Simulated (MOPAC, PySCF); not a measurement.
Constitutional and geometric isomers with formula CH7B2N. Isolated molecules, 0 K electronic values unless said otherwise. One relaxed conformer stands for each flexible species; it need not be the lowest. Strings in code marks are SMILES.

Quantity: electronic energy of isomers of CH7B2N relative to `BNBC` (B–N–B–C torsion 180°), in kcal/mol. Semi-empirical values (MOPAC) are differences of heats of formation.

Level 1: B3LYP/3-21G // B3LYP-D3(BJ)/def2-TZVP (PySCF)
Level 2: B3LYP/6-31G* // B3LYP-D3(BJ)/def2-TZVP (PySCF)
Level 3: HF/3-21G // B3LYP-D3(BJ)/def2-TZVP (PySCF)
Level 4: PM7 // B3LYP-D3(BJ)/def2-TZVP (MOPAC)

```
species                       level 1  level 2  level 3  level 4
----------------------------  -------  -------  -------  -------
`BBCN`                           95.0     85.9     96.4     71.7
`BCBN`                           26.6     25.9     27.4     20.5
`CBBN` (C–B–B–N torsion 93°)     34.2     34.6     36.1     24.5
`BCNB`                           47.0     43.1     50.4     37.4
`BC(B)N`                         89.8     78.2     92.4     72.1
```
